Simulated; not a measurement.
All-electron atom: No3+ in [Rn] 5f13.

Method: scalar-relativistic Kohn-Sham, LDA (Slater exchange, Perdew-Zunger correlation), spin-polarised, spherical densities, point nucleus; open shells are filled with parallel spins first (spin-orbit coupling, left out, can overturn this in heavy ions); computed with a radial shooting solver on a logarithmic mesh with Libxc functionals.

Energy parts (hartree):
part                       energy
total                 -36573.0800
kinetic                45504.0257
electron-nucleus      -94817.7382
Hartree                13294.4877
exchange-correlation    -553.8553

Orbitals (lengths in bohr, moments of r in powers of bohr; <r^-3> diverges for s and p1/2; r(90%) holds 90 % of the orbital's charge):
[
 {"orbital": "1s down", "occ.": "1", "eigenvalue (hartree)": "-5527.010", "<r^2>": "0.0001916", "<r^-3>": "-", "<r^4>": "1.095e-07", "r(90%)": "0.0217"},
 {"orbital": "1s up", "occ.": "1", "eigenvalue (hartree)": "-5527.010", "<r^2>": "0.0001916", "<r^-3>": "-", "<r^4>": "1.095e-07", "r(90%)": "0.0217"},
 {"orbital": "2s up", "occ.": "1", "eigenvalue (hartree)": "-1077.737", "<r^2>": "0.002826", "<r^-3>": "-", "<r^4>": "0.00001420", "r(90%)": "0.0764"},
 {"orbital": "2s down", "occ.": "1", "eigenvalue (hartree)": "-1077.736", "<r^2>": "0.002826", "<r^-3>": "-", "<r^4>": "0.00001420", "r(90%)": "0.0764"},
 {"orbital": "2p up", "occ.": "3", "eigenvalue (hartree)": "-855.5508", "<r^2>": "0.002708", "<r^-3>": "74790", "<r^4>": "0.00001474", "r(90%)": "0.0770"},
 {"orbital": "2p down", "occ.": "3", "eigenvalue (hartree)": "-855.5504", "<r^2>": "0.002708", "<r^-3>": "74790", "<r^4>": "0.00001474", "r(90%)": "0.0770"},
 {"orbital": "3s up", "occ.": "1", "eigenvalue (hartree)": "-281.4523", "<r^2>": "0.01819", "<r^-3>": "-", "<r^4>": "0.0005009", "r(90%)": "0.185"},
 {"orbital": "3s down", "occ.": "1", "eigenvalue (hartree)": "-281.4466", "<r^2>": "0.01819", "<r^-3>": "-", "<r^4>": "0.0005009", "r(90%)": "0.185"},
 {"orbital": "3p up", "occ.": "3", "eigenvalue (hartree)": "-221.2888", "<r^2>": "0.02053", "<r^-3>": "18910", "<r^4>": "0.0006596", "r(90%)": "0.199"},
 {"orbital": "3p down", "occ.": "3", "eigenvalue (hartree)": "-221.2828", "<r^2>": "0.02053", "<r^-3>": "18910", "<r^4>": "0.0006596", "r(90%)": "0.199"},
 {"orbital": "3d up", "occ.": "5", "eigenvalue (hartree)": "-177.8464", "<r^2>": "0.01728", "<r^-3>": "1885", "<r^4>": "0.0005181", "r(90%)": "0.188"},
 {"orbital": "3d down", "occ.": "5", "eigenvalue (hartree)": "-177.8415", "<r^2>": "0.01728", "<r^-3>": "1885", "<r^4>": "0.0005181", "r(90%)": "0.188"},
 {"orbital": "4s up", "occ.": "1", "eigenvalue (hartree)": "-76.55203", "<r^2>": "0.08224", "<r^-3>": "-", "<r^4>": "0.009641", "r(90%)": "0.386"},
 {"orbital": "4s down", "occ.": "1", "eigenvalue (hartree)": "-76.54783", "<r^2>": "0.08224", "<r^-3>": "-", "<r^4>": "0.009640", "r(90%)": "0.386"},
 {"orbital": "4p up", "occ.": "3", "eigenvalue (hartree)": "-57.02437", "<r^2>": "0.09955", "<r^-3>": "5249", "<r^4>": "0.01435", "r(90%)": "0.427"},
 {"orbital": "4p down", "occ.": "3", "eigenvalue (hartree)": "-57.02048", "<r^2>": "0.09954", "<r^-3>": "5248", "<r^4>": "0.01435", "r(90%)": "0.427"},
 {"orbital": "4d up", "occ.": "5", "eigenvalue (hartree)": "-40.48072", "<r^2>": "0.1075", "<r^-3>": "486.0", "<r^4>": "0.01755", "r(90%)": "0.451"},
 {"orbital": "4d down", "occ.": "5", "eigenvalue (hartree)": "-40.47643", "<r^2>": "0.1074", "<r^-3>": "486.0", "<r^4>": "0.01755", "r(90%)": "0.451"},
 {"orbital": "4f up", "occ.": "7", "eigenvalue (hartree)": "-23.95387", "<r^2>": "0.1006", "<r^-3>": "112.7", "<r^4>": "0.01740", "r(90%)": "0.451"},
 {"orbital": "4f down", "occ.": "7", "eigenvalue (hartree)": "-23.94796", "<r^2>": "0.1006", "<r^-3>": "112.7", "<r^4>": "0.01739", "r(90%)": "0.451"},
 {"orbital": "5s up", "occ.": "1", "eigenvalue (hartree)": "-18.61712", "<r^2>": "0.3311", "<r^-3>": "-", "<r^4>": "0.1528", "r(90%)": "0.766"},
 {"orbital": "5s down", "occ.": "1", "eigenvalue (hartree)": "-18.60058", "<r^2>": "0.3310", "<r^-3>": "-", "<r^4>": "0.1527", "r(90%)": "0.766"},
 {"orbital": "5p up", "occ.": "3", "eigenvalue (hartree)": "-12.30072", "<r^2>": "0.4325", "<r^-3>": "1388", "<r^4>": "0.2657", "r(90%)": "0.881"},
 {"orbital": "5p down", "occ.": "3", "eigenvalue (hartree)": "-12.28064", "<r^2>": "0.4323", "<r^-3>": "1389", "<r^4>": "0.2655", "r(90%)": "0.881"},
 {"orbital": "5d up", "occ.": "5", "eigenvalue (hartree)": "-6.56994", "<r^2>": "0.5802", "<r^-3>": "108.5", "<r^4>": "0.5048", "r(90%)": "1.04"},
 {"orbital": "5d down", "occ.": "5", "eigenvalue (hartree)": "-6.54783", "<r^2>": "0.5801", "<r^-3>": "108.6", "<r^4>": "0.5048", "r(90%)": "1.04"},
 {"orbital": "6s up", "occ.": "1", "eigenvalue (hartree)": "-3.49487", "<r^2>": "1.579", "<r^-3>": "-", "<r^4>": "3.578", "r(90%)": "1.69"},
 {"orbital": "6s down", "occ.": "1", "eigenvalue (hartree)": "-3.47725", "<r^2>": "1.583", "<r^-3>": "-", "<r^4>": "3.598", "r(90%)": "1.69"},
 {"orbital": "6p up", "occ.": "3", "eigenvalue (hartree)": "-2.02682", "<r^2>": "2.540", "<r^-3>": "213.9", "<r^4>": "9.581", "r(90%)": "2.17"},
 {"orbital": "6p down", "occ.": "3", "eigenvalue (hartree)": "-2.01475", "<r^2>": "2.552", "<r^-3>": "212.4", "<r^4>": "9.679", "r(90%)": "2.17"},
 {"orbital": "5f up", "occ.": "7", "eigenvalue (hartree)": "-1.36781", "<r^2>": "1.222", "<r^-3>": "13.92", "<r^4>": "3.014", "r(90%)": "1.59"},
 {"orbital": "5f down", "occ.": "6", "eigenvalue (hartree)": "-1.34732", "<r^2>": "1.232", "<r^-3>": "13.87", "<r^4>": "3.078", "r(90%)": "1.60"},
 {"orbital": "7s up", "occ.": "0", "eigenvalue (hartree)": "-0.93311", "<r^2>": "8.753", "<r^-3>": "-", "<r^4>": "108.1", "r(90%)": "3.97"},
 {"orbital": "7s down", "occ.": "0", "eigenvalue (hartree)": "-0.93040", "<r^2>": "8.789", "<r^-3>": "-", "<r^4>": "109.0", "r(90%)": "3.98"},
 {"orbital": "6d up", "occ.": "0", "eigenvalue (hartree)": "-0.88148", "<r^2>": "5.721", "<r^-3>": "8.338", "<r^4>": "51.86", "r(90%)": "3.33"},
 {"orbital": "6d down", "occ.": "0", "eigenvalue (hartree)": "-0.87648", "<r^2>": "5.768", "<r^-3>": "8.221", "<r^4>": "52.72", "r(90%)": "3.34"}
]

The highest occupied level is 5f down at -36.662 eV. The density falls to 0.001 e/bohr^3 at r = 3.24 bohr.

The run behind this took 0.33 s of wall time on one thread (processor not recorded).
